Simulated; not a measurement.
Computed with an electronic-structure code on PBE0-D4/def2-TZVP structures; ΔE is electronic, products minus reactants. CCSD(T)/CBS is the MP2 limit (def2-TZVPP, def2-QZVPP) plus CCSD(T) − MP2 in def2-TZVPP, frozen cores. DFT in def2-TZVPP. B3LYP here is the variant with VWN-RPA as its local correlation; programs differ in this. HSE06 is defined as in plane-wave codes. Elements past krypton have def2 core potentials. For Se, Sn outer-core shells are correlated without core-valence functions, which leaves a few kJ/mol of doubt a bond. Scalar relativity is left out up to krypton.

Consider the substitution at a C–Sn bond: `C#[C][SnH]([CH3])[F]` + `C[SeH]` → `C#C[Se]C` + `[CH3][SnH2][F]`.

`C#[C][SnH]([CH3])[F]`:

```xyz
10

C     1.434    0.880   -2.309
C     0.598    0.694   -1.458
Sn   -0.790    0.379    0.054
C    -0.021   -0.885    1.568
F    -2.200   -0.632   -0.781
H     2.165    1.042   -3.068
H    -1.520    1.842    0.521
H     0.812   -0.398    2.075
H    -0.805   -1.112    2.291
H     0.327   -1.809    1.107
```

`C[SeH]`:

Cartesian coordinates in Å:
```
C 0.339 0.399 0.155
Se -1.352 -0.340 -0.472
H 0.591 0.000 1.135
H 0.185 1.475 0.233
H 1.132 0.201 -0.562
H -0.894 -1.735 -0.489
```

`C#C[Se]C`:

Cartesian coordinates in Å:
```
C -2.012 -0.936 -0.773
C -1.275 -0.017 -0.519
Se -0.213 1.417 -0.158
C 1.329 0.438 0.520
H -2.661 -1.750 -0.997
H 1.043 -0.131 1.401
H 1.719 -0.214 -0.257
H 2.069 1.193 0.784
```

`[CH3][SnH2][F]`:

Z-matrix (Å, degrees):
```
C
Sn 1 2.124
H 1 1.090 2 109.3
H 1 1.090 2 109.4 3 -119.7
H 1 1.091 2 110.4 3 120.1
F 2 1.932 1 104.3 3 58.4
H 2 1.706 1 114.7 3 171.9
H 2 1.706 1 114.7 3 -55.0
```

```
             level  ΔE (kJ/mol)  difference from CCSD(T)/CBS
       LDA (SPW92)         28.8                        -25.8
         revPBE-D4         34.3                        -20.3
           BLYP-D4         38.2                        -16.4
         r2SCAN-D4         41.5                        -13.1
            B97M-V         37.9                        -16.7
           PBE0-D4         40.5                        -14.1
          B3LYP-D4         42.3                        -12.3
        r2SCANh-D4         42.7                        -11.9
        r2SCAN0-D4         44.3                        -10.3
          HSE06-D4         40.3                        -14.3
          BHLYP-D4         48.6                         -6.0
      CAM-B3LYP-D4         45.5                         -9.1
           ωB97X-V         47.3                         -7.3
           ωB97M-V         48.5                         -6.1
            B2PLYP         47.1                         -7.5
          PBE-QIDH         46.9                         -7.7
               PBE         35.6                        -19.0
            revPBE         37.5                        -17.1
              PBE0         40.7                        -13.9
             B3LYP         43.1                        -11.5
           r2SCANh         42.7                        -11.9
           r2SCAN0         44.3                        -10.3
             BHLYP         48.6                         -6.0
           LC-ωPBE         45.3                         -9.3
RPA@PBE/def2-TZVPP         54.6                          0.0
       HF/def2-SVP         56.3                          1.7
      MP2/def2-SVP         52.0                         -2.6
     CCSD/def2-SVP         54.8                          0.2
  CCSD(T)/def2-SVP         53.1                         -1.5
     HF/def2-TZVPP         58.4                          3.8
    MP2/def2-TZVPP         50.3                         -4.3
SCS-MP2/def2-TZVPP         51.9                         -2.7
   CCSD/def2-TZVPP         54.6                          0.0
CCSD(T)/def2-TZVPP         53.3                         -1.3
     HF/def2-QZVPP         58.6                          4.0
    MP2/def2-QZVPP         51.1                         -3.5
SCS-MP2/def2-QZVPP         52.7                         -1.9
      HF/CBS(def2)         58.6                          4.0
     MP2/CBS(def2)         51.6                         -3.0
    CCSD/CBS(def2)         55.9                          1.3
       CCSD(T)/CBS         54.6                            0
```

Largest T1 diagnostic among the species: 0.013.

From PBE to PBE0 (25 % exact exchange), in def2-TZVPP and without D4, ΔE moves by +5.2 kJ/mol. Leaving LDA and LC-ωPBE aside and taking each functional with its dispersion term where it has one, the values spread over 14.3 kJ/mol, from revPBE-D4 to BHLYP-D4. LDA lies −6.8 kJ/mol from PBE without D4.

CCSD(T)/CBS has its own doubt, a few kJ/mol and more with outer-core shells, so smaller differences from it don't rank the levels.

Wall-clock times of runs on species here (6 to 10 atoms): revPBE-D4/def2-TZVPP single point (4 runs), 1.3 to 2.4 s each; PBE0-D4/def2-TZVPP single point (4 runs), 1.5 to 3.5 s each; B3LYP-D4/def2-TZVPP single point (4 runs), 2 to 5.5 s each; r2SCAN-D4/def2-TZVPP single point (4 runs), 3.5 to 5.5 s each; wB97M-V/def2-TZVPP single point (4 runs), 7 to 14 s each; PBE0-D4/def2-TZVP vibrational analysis (4 runs), 43 s to 2.3 min each. They ran on 2 to 4 threads of Arm Neoverse V1 (where recorded). Some hosts were shared with other jobs. The program was a development build.
